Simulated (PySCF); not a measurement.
Isomers of C7H15FSi, mass 146.093 u with the commonest isotopes. Method: PBE0/pcSseg-1 in PySCF (dipole) on a GFN2-xTB geometry, gas phase. One conformer each, none proved a minimum here; rigid rotors.

Question: Order these by rotational constant C, largest first.
A. `[CH3:1][C@H:2]([CH2:3][CH2:4][F:5])[CH:6]1[CH2:7][SiH2:8][CH2:9]1` with C1–C2–C3–C4 75°, C2–C3–C4–F5 -74°, C1–C2–C6–C7 -60°, C2–C6–C7–Si8 -137°, C6–C7–Si8–C9 11°, C7–Si8–C9–C6 -11°, C2–C6–C9–Si8 137°
B. `[CH2:1]=[CH:2][CH2:3][CH2:4][Si:5]([CH3:6])([CH3:7])[CH2:8][F:9]` with C1–C2–C3–C4 -113°, C2–C3–C4–Si5 -179°, C3–C4–Si5–C6 69°, C4–Si5–C8–F9 -176°
C. `[CH3:1][CH2:2][C@@H:3]1[CH2:4][CH2:5][SiH2:6][C@H:7]([F:8])[CH2:9]1` with C1–C2–C3–C4 -165°, C2–C3–C4–C5 168°, C3–C4–C5–Si6 58°, C4–C5–Si6–C7 -44°, C5–Si6–C7–F8 166°
D. `[CH3:1][CH2:2][C@@:3]([CH3:4])([SiH3:5])[C@H:6]1[CH2:7][C@@H:8]1[F:9]` with C1–C2–C3–C4 63°, C2–C3–C6–C7 97°

Answer: D (778.3 MHz), C (668.9 MHz), B (544.3 MHz), A (530.2 MHz).

Question: Order these by rotational constant B, smallest first.
A. `[CH2:1]=[CH:2][CH2:3][CH2:4][Si:5]([CH3:6])([CH3:7])[CH2:8][F:9]` with C1–C2–C3–C4 -113°, C2–C3–C4–Si5 -179°, C3–C4–Si5–C6 69°, C4–Si5–C8–F9 -176°
B. `[CH3:1][CH2:2][C@@:3]([CH3:4])([SiH3:5])[C@H:6]1[CH2:7][C@@H:8]1[F:9]` with C1–C2–C3–C4 63°, C2–C3–C6–C7 97°
C. `[CH3:1][CH2:2][C@@:3]([CH3:4])([SiH3:5])[C@@H:6]1[CH2:7][C@H:8]1[F:9]` with C1–C2–C3–C4 65°, C2–C3–C6–C7 170°
D. `[CH3:1][C@H:2]([CH2:3][CH2:4][F:5])[CH:6]1[CH2:7][SiH2:8][CH2:9]1` with C1–C2–C3–C4 75°, C2–C3–C4–F5 -74°, C1–C2–C6–C7 -60°, C2–C6–C7–Si8 -137°, C6–C7–Si8–C9 11°, C7–Si8–C9–C6 -11°, C2–C6–C9–Si8 137°
E. `[CH3:1][CH2:2][C@@H:3]1[CH2:4][CH2:5][SiH2:6][C@H:7]([F:8])[CH2:9]1` with C1–C2–C3–C4 -165°, C2–C3–C4–C5 168°, C3–C4–C5–Si6 58°, C4–C5–Si6–C7 -44°, C5–Si6–C7–F8 166°

Answer: A (549.0 MHz), D (591.1 MHz), E (931.5 MHz), C (1007 MHz), B (1059 MHz).

Question: Order these by rotational constant A, smallest first.
A. `[CH3:1][CH2:2][C@@:3]([CH3:4])([SiH3:5])[C@H:6]1[CH2:7][C@@H:8]1[F:9]` with C1–C2–C3–C4 63°, C2–C3–C6–C7 97°
B. `[CH3:1][CH2:2][C@@H:3]1[CH2:4][CH2:5][SiH2:6][C@H:7]([F:8])[CH2:9]1` with C1–C2–C3–C4 -165°, C2–C3–C4–C5 168°, C3–C4–C5–Si6 58°, C4–C5–Si6–C7 -44°, C5–Si6–C7–F8 166°
C. `[CH2:1]=[CH:2][CH2:3][CH2:4][Si:5]([CH3:6])([CH3:7])[CH2:8][F:9]` with C1–C2–C3–C4 -113°, C2–C3–C4–Si5 -179°, C3–C4–Si5–C6 69°, C4–Si5–C8–F9 -176°
D. `[CH3:1][C@H:2]([CH2:3][CH2:4][F:5])[CH:6]1[CH2:7][SiH2:8][CH2:9]1` with C1–C2–C3–C4 75°, C2–C3–C4–F5 -74°, C1–C2–C6–C7 -60°, C2–C6–C7–Si8 -137°, C6–C7–Si8–C9 11°, C7–Si8–C9–C6 -11°, C2–C6–C9–Si8 137°
E. `[CH3:1][CH2:2][C@@:3]([CH3:4])([SiH3:5])[C@@H:6]1[CH2:7][C@H:8]1[F:9]` with C1–C2–C3–C4 65°, C2–C3–C6–C7 170°

Answer: A (1560 MHz), E (1695 MHz), B (1911 MHz), C (2538 MHz), D (3395 MHz).

```json
{"SMILES": "C[C@H](CCF)C1C[SiH2]C1", "point group": "C1", "Ia (u·Å²)": "148.85", "Ib (u·Å²)": "854.95", "Ic (u·Å²)": "953.15", "κ": "-0.96", "μa (D)": "1.13", "μb (D)": "1.15", "μc (D)": "0.08"}
{"SMILES": "CC[C@@](C)([SiH3])[C@H]1C[C@@H]1F", "point group": "C1", "Ia (u·Å²)": "324.04", "Ib (u·Å²)": "477.07", "Ic (u·Å²)": "649.31", "κ": "-0.28", "μa (D)": "1.58", "μb (D)": "1.02", "μc (D)": "0.86"}
{"SMILES": "C=CCC[Si](C)(C)CF", "point group": "C1", "Ia (u·Å²)": "199.09", "Ib (u·Å²)": "920.56", "Ic (u·Å²)": "928.50", "κ": "-1.00", "μa (D)": "1.56", "μb (D)": "0.08", "μc (D)": "0.29"}
{"SMILES": "CC[C@@H]1CC[SiH2][C@H](F)C1", "point group": "C1", "Ia (u·Å²)": "264.41", "Ib (u·Å²)": "542.52", "Ic (u·Å²)": "755.53", "κ": "-0.58", "μa (D)": "1.49", "μb (D)": "1.90", "μc (D)": "0.56"}
{"SMILES": "CC[C@@](C)([SiH3])[C@@H]1C[C@H]1F", "point group": "C1", "Ia (u·Å²)": "298.24", "Ib (u·Å²)": "502.02", "Ic (u·Å²)": "650.86", "κ": "-0.50", "μa (D)": "1.15", "μb (D)": "0.11", "μc (D)": "0.92"}
```

Run times: 5 timed runs behind this (PBE0/pcSseg-1 NMR shielding; inputs of 24 atoms) took 50 s to 2.5 min of wall time each (median 99 s), on one thread of various Arm Neoverse and Intel Xeon processors. The hosts were shared, so the times are rough.
